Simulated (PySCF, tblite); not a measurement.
Isomers of C8H8ClP, one GFN2-xTB conformer each. Single-point energies are computed at PBE0/pcSseg-1 (PySCF, gas phase, no added dispersion term), electronic only.

| SMILES | GFN2-xTB relative energy (kJ/mol) |
| --- | --- |
| Clc1cpcc(C2CC2)c1 | 10.0 |
| Clc1ccpc(C2CC2)c1 | 10.2 |
| Clc1pcccc1C1CC1 | 24.5 |
| Clc1ccc(P2CC2)cc1 | 0.0 |
| Clc1ccc(C2CC2)pc1 | 7.9 |
| Clc1cc(C2CC2)ccp1 | 17.6 |

Conformers: `[Cl:1][c:2]1[cH:3][p:4][cH:5][c:6]([CH:7]2[CH2:8][CH2:9]2)[cH:10]1` with C5–C6–C7–C8 145°; `[Cl:1][c:2]1[cH:3][cH:4][p:5][c:6]([CH:7]2[CH2:8][CH2:9]2)[cH:10]1` with P5–C6–C7–C8 -34°; `[Cl:1][c:2]1[p:3][cH:4][cH:5][cH:6][c:7]1[CH:8]1[CH2:9][CH2:10]1` with C6–C7–C8–C9 -108°; `[Cl:1][c:2]1[cH:3][cH:4][c:5]([P:6]2[CH2:7][CH2:8]2)[cH:9][cH:10]1` with C4–C5–P6–C7 68°; `[Cl:1][c:2]1[cH:3][cH:4][c:5]([CH:6]2[CH2:7][CH2:8]2)[p:9][cH:10]1` with C4–C5–C6–C7 144°; `[Cl:1][c:2]1[cH:3][c:4]([CH:5]2[CH2:6][CH2:7]2)[cH:8][cH:9][p:10]1` with C3–C4–C5–C6 -35°.

Problem. What does PBE0/pcSseg-1 give for the same structures?

Solution. 
```json
{"SMILES": "Clc1ccc(P2CC2)cc1", "PBE0/pcSseg-1 E (Eh)": "-1110.47168", "PBE0/pcSseg-1 (kJ/mol)": "0.0", "GFN2-xTB (kJ/mol)": "0.0", "point group": "Cs"}
{"SMILES": "Clc1cpcc(C2CC2)c1", "PBE0/pcSseg-1 E (Eh)": "-1110.45789", "PBE0/pcSseg-1 (kJ/mol)": "36.2", "GFN2-xTB (kJ/mol)": "10.0", "point group": "Cs"}
{"SMILES": "Clc1ccc(C2CC2)pc1", "PBE0/pcSseg-1 E (Eh)": "-1110.45674", "PBE0/pcSseg-1 (kJ/mol)": "39.2", "GFN2-xTB (kJ/mol)": "7.9", "point group": "Cs"}
{"SMILES": "Clc1ccpc(C2CC2)c1", "PBE0/pcSseg-1 E (Eh)": "-1110.45645", "PBE0/pcSseg-1 (kJ/mol)": "40.0", "GFN2-xTB (kJ/mol)": "10.2", "point group": "Cs"}
{"SMILES": "Clc1cc(C2CC2)ccp1", "PBE0/pcSseg-1 E (Eh)": "-1110.45602", "PBE0/pcSseg-1 (kJ/mol)": "41.1", "GFN2-xTB (kJ/mol)": "17.6", "point group": "Cs"}
{"SMILES": "Clc1pcccc1C1CC1", "PBE0/pcSseg-1 E (Eh)": "-1110.45338", "PBE0/pcSseg-1 (kJ/mol)": "48.1", "GFN2-xTB (kJ/mol)": "24.5", "point group": "C1"}
```

Both levels put the same isomer lowest; measured from each level's own lowest isomer, the values differ by up to 31.3 kJ/mol (Clc1ccc(C2CC2)pc1: 7.9 against 39.2). Neighbours about 10 kJ/mol apart or less (Clc1cpcc(C2CC2)c1 and Clc1ccc(C2CC2)pc1; Clc1ccc(C2CC2)pc1 and Clc1ccpc(C2CC2)c1; Clc1ccpc(C2CC2)c1 and Clc1cc(C2CC2)ccp1; Clc1cc(C2CC2)ccp1 and Clc1pcccc1C1CC1) can change places with a better method, another conformer or zero-point energy.

Problem. Which frontier levels, dipoles and rotational constants go with these structures?

Solution. 
```csv
SMILES,"HOMO (eV, PBE0/pcSseg-1)",LUMO (eV),dipole (D),"A, B, C (MHz)"
Clc1ccc(P2CC2)cc1,-6.84,-0.82,1.60,"3268, 454.8, 431.2"
Clc1cpcc(C2CC2)c1,-7.24,-1.74,2.52,"1259, 751.5, 488.6"
Clc1ccc(C2CC2)pc1,-6.82,-1.77,2.37,"3147, 507.2, 452.2"
Clc1ccpc(C2CC2)c1,-6.81,-1.70,1.00,"1979, 603.5, 479.7"
Clc1cc(C2CC2)ccp1,-6.79,-1.66,3.57,"1539, 692.8, 496.3"
Clc1pcccc1C1CC1,-7.09,-1.71,2.68,"1431, 916.9, 582.5"
```

Problem. What happens when harmonic zero-point energies from GFN2-xTB frequencies are added?

Solution. 
```tsv
SMILES	ZPE (kJ/mol)	electronic (kJ/mol)	with ZPE (kJ/mol)
Clc1ccc(P2CC2)cc1	347.4	0.0	0.0
Clc1cpcc(C2CC2)c1	351.7	36.2	40.5
Clc1ccc(C2CC2)pc1	350.8	39.2	42.6
Clc1ccpc(C2CC2)c1	350.7	40.0	43.3
Clc1cc(C2CC2)ccp1	351.9	41.1	45.6
Clc1pcccc1C1CC1	351.3	48.1	52.0
```

The zero-point energies span 4.5 kJ/mol. The order is unchanged.

Wall times with 18 atoms in the input, where recorded: PBE0/pcSseg-1 NMR shielding in PySCF (6 runs), 32 s to 2.2 min each. They ran on one thread of Arm Neoverse V1 or Intel Xeon 6975P-C (where recorded). Each time covers all that its run computed. Some hosts were shared with other jobs.
